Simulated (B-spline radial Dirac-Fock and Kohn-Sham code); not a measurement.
## Fm²⁺: non-radiative channels of the M1 vacancy

System: Fm²⁺ in the configuration [Rn] 5f12.

Method: independent-particle rates on relativistic LDA orbitals of the hole state (multipoles up to L = 3, Coulomb Auger matrix elements, transition energies from Dirac-Fock). Computed with a radial finite-basis atomic code. Kinetic energies are configuration averages from the vacuum level; the two-hole energies are estimated from single-hole states.

```
transition  kinetic energy (eV)  width (meV)  share (%)
   M1-M2O2                11.27          381        1.9
   M1-M2O3                108.4          409        2.0
   M1-M2O5                248.6          298        1.5
   M1-M3N3                350.5          592        2.9
   M1-M4N1                428.4          556        2.7
   M1-M5N1                689.1          743        3.7
   M1-M3N5                728.8          539        2.7
   M1-M3N6                    –         4300       21.2
   M1-M3N7                    –         5080       25.0
   M1-M5N3               1269.5          267        1.3
   M1-M3O2               1380.7          248        1.2
   M1-M5N5               1649.5          321        1.6
   M1-M3O6               1757.5          323        1.6
   M1-M3O7               1759.8          367        1.8
   M1-M5N6                    –          266        1.3
   M1-M5N7                    –          378        1.9
```

A dash stands for an energy that rests on an unreliable hole state.

Coster-Kronig rates are the weakest part of this model and often come out 1.5 to 2.5 times too large. The listed channels hold 74 % of the non-radiative rate. Summed by principal shells, of 20.3 eV in all: MMN 72.0 %, MMO 17.1 %, MNN 6.6 %, MNO 2.1 %, MMP 1.7 %.
